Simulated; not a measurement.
Calculated with an electronic-structure code (gas phase, PBE0-D4/def2-TZVP geometries, no zero-point term in ΔE). CBS: MP2 limit from def2 TZ/QZ plus the TZ coupled-cluster correction, frozen cores. This one scheme is used for every species. Functionals use def2-TZVPP. B3LYP here is the variant with VWN-RPA as its local correlation; programs differ in this. def2 core potentials past Kr. For Sb outer-core shells are correlated without core-valence functions, which leaves a few kJ/mol of doubt a bond. Each species was taken in one conformer, which may not be the lowest.

Reaction (cleavage of the Si–Sb bond): `ClC[SiH2][SbH2]` + PH₃ → `P[SiH2]CCl` + `[SbH3]`

`ClC[SiH2][SbH2]`:

Z-matrix (Å, degrees):
```
C
Si 1 1.890
Cl 1 1.782 2 110.8
H 1 1.091 2 110.8 3 119.1
H 1 1.090 2 111.6 3 -120.0
Sb 2 2.569 1 114.0 3 64.4
H 2 1.491 1 107.5 3 -175.6
H 2 1.486 1 108.6 3 -58.2
H 6 1.710 2 90.1 1 49.4
H 6 1.706 2 91.1 1 -42.2
```

PH₃:

```xyz
4

P    -0.104   -0.336    0.462
H    -0.630   -0.609   -0.829
H     1.202   -0.090   -0.038
H    -0.468    1.035    0.405
```

`P[SiH2]CCl`:

Cartesian coordinates in Å:
```
P -0.468 2.078 0.463
Si 0.663 0.391 -0.497
C -0.046 -1.324 -0.147
Cl -0.006 -1.672 1.603
H -0.584 1.397 1.704
H -1.725 1.615 -0.013
H 2.069 0.426 -0.019
H 0.640 0.596 -1.972
H -1.082 -1.408 -0.476
H 0.538 -2.099 -0.646
```

`[SbH3]`:

Z-matrix (Å, degrees):
```
Sb
H 1 1.707
H 1 1.707 2 91.4
H 1 1.707 2 91.4 3 91.4
```

```
          level  ΔE (kcal/mol)
      r2SCAN-D4            2.3
        PBE0-D4            2.9
            PBE            2.5
         r2SCAN            2.2
          B3LYP            2.7
  HF/def2-TZVPP            2.7
CCSD/def2-TZVPP            2.8
 CCSD/CBS(def2)            3.9
```

Task: What does CCSD(T)/CBS give? (Estimate.)

Result: the program gave: +3.9 kcal/mol. The listed levels differ from it by -1.6, -1.0, -1.4, -1.7, -1.2, -1.2, -1.1, 0.0 kcal/mol.

Largest T1 diagnostic among the species: 0.014.

CCSD(T)/CBS has its own doubt, a few kJ/mol and more with outer-core shells, so smaller differences from it don't rank the levels.

Wall-clock times of runs on species here (4 to 10 atoms): PBE0-D4/def2-TZVPP single point (4 runs), 0.35 to 5 s each on 2 to 4 threads; r2SCAN-D4/def2-TZVPP single point (4 runs), 0.75 to 8 s each on 2 to 4 threads; PBE0-D4/def2-TZVP vibrational analysis (3 runs), 3.5 s to 3.4 min each on 2 threads; PBE0-D4/def2-TZVP relaxation (4 runs), 1.9 to 44 s each on 2 to 4 threads; CCSD(T)/def2-TZVPP single point (4 runs), 1 s to 7 min each on 2 to 4 threads. The processor was Arm Neoverse V1 (where recorded). Some hosts were shared, so the times are rough. The program was a development build.
